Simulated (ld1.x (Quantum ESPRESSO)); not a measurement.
**Cu PAW: all-electron and pseudo phase curves**

ld1.x (Quantum ESPRESSO) 7.5 input, shortened:

```
&input
   title='Cu', zed=29., rel=1, dft='REVPBE', iswitch=3,
   config='[Ar] 3d10 4s0.75 4p0.25'
 /
 &inputp
   pseudotype=3, lpaw=.true., tm=.true., lloc=-1, rcloc=1.30,
   nlcc=.true., new_core_ps=.true.,
   which_augfun='BESSEL', rmatch_augfun=0.80
 /
6
3S  1  0   2.00   0.00  1.00  1.40  0.0
4S  2  0   0.75   0.00  1.00  1.40  0.0
3P  2  1   6.00   0.00  1.30  1.70  0.0
4P  3  1   0.25   0.00  1.30  1.70  0.0
3D  3  2  10.00   0.00  1.40  1.80  0.0
3D  3  2   0.00   1.60  1.40  1.80  0.0
 &test
   configts(1)='3s2 3p6 3d10 4s0.75 4p0.25'
 /
```

The phase is arctan(r·u′/u) with u = r·R(r), unwrapped; energies in Ry, scanned from -10 to 5 Ry. A pole is an energy at which the radial function vanishes at the test radius. The pseudo phase is shifted by a multiple of π to meet the all-electron one at the reference energy, and phase errors are pseudo minus all-electron; the curves can meet again beyond the range given. Levels narrower than the energy grid can be missing from the lists of poles.

**Question.** For each channel, where are the poles, and over which energies does the pseudopotential scatter like the atom?

**Answer.**

```
channel  radius (bohr)  reference energy (Ry)  poles, all-electron  poles, pseudo  unbroken range about the reference energy with phases within 0.05 rad  phase error 1 Ry above the reference energy (rad)
      s           1.94                  -0.36          -8.44, 4.46    -8.44, 4.40                                                             above -9.2                                             -0.002
      p           1.94                  -0.07                -5.27    -5.27, 4.88                                                              below 4.2                                             -0.009
      d           1.94                  -0.41                -0.06          -0.05                                                        the whole range                                             +0.000
```

The ghost test of this file was not conclusive. Its overlap operator is not positive definite in a basis up to 400 Ry (lowest eigenvalue s -0.26), so the file is unfit for use: the generalised eigenproblem breaks down once the basis is large enough, and its test numbers describe a broken file.

Phases in the p channel:

```csv
E (Ry),all-electron,pseudo
-10.00,1.400,1.400
-9.76,1.398,1.397
-9.52,1.395,1.395
-9.28,1.392,1.392
-9.04,1.390,1.389
-8.80,1.387,1.386
-8.56,1.383,1.383
-8.32,1.380,1.379
-8.08,1.376,1.376
-7.84,1.372,1.372
-7.60,1.368,1.367
-7.36,1.363,1.362
-7.12,1.357,1.357
-6.88,1.351,1.350
-6.64,1.343,1.342
-6.40,1.333,1.332
-6.16,1.319,1.318
-5.92,1.295,1.294
-5.68,1.235,1.234
-5.44,0.534,0.529
-5.20,-1.649,-1.649
-4.96,-1.734,-1.735
-4.72,-1.764,-1.765
-4.48,-1.783,-1.784
-4.24,-1.796,-1.797
-4.00,-1.808,-1.809
-3.76,-1.820,-1.821
-3.52,-1.831,-1.832
-3.28,-1.842,-1.843
-3.04,-1.854,-1.855
-2.80,-1.867,-1.868
-2.56,-1.881,-1.882
-2.32,-1.897,-1.897
-2.08,-1.914,-1.915
-1.84,-1.933,-1.934
-1.60,-1.955,-1.956
-1.36,-1.980,-1.981
-1.12,-2.010,-2.010
-0.88,-2.045,-2.045
-0.64,-2.087,-2.087
-0.40,-2.139,-2.139
-0.16,-2.205,-2.205
0.08,-2.288,-2.288
0.32,-2.398,-2.399
0.56,-2.544,-2.546
0.80,-2.738,-2.744
1.04,-2.987,-2.999
1.28,-3.275,-3.297
1.52,-3.562,-3.592
1.76,-3.807,-3.843
2.00,-3.999,-4.036
2.24,-4.143,-4.181
2.48,-4.252,-4.289
2.72,-4.335,-4.373
2.96,-4.400,-4.438
3.20,-4.452,-4.492
3.44,-4.494,-4.536
3.68,-4.530,-4.574
3.92,-4.560,-4.607
4.16,-4.586,-4.636
4.40,-4.609,-4.663
4.64,-4.629,-4.688
4.88,-4.647,-4.712
```

Cost: the run behind this needed 2.8 s (wall time) on one thread (processor not recorded).
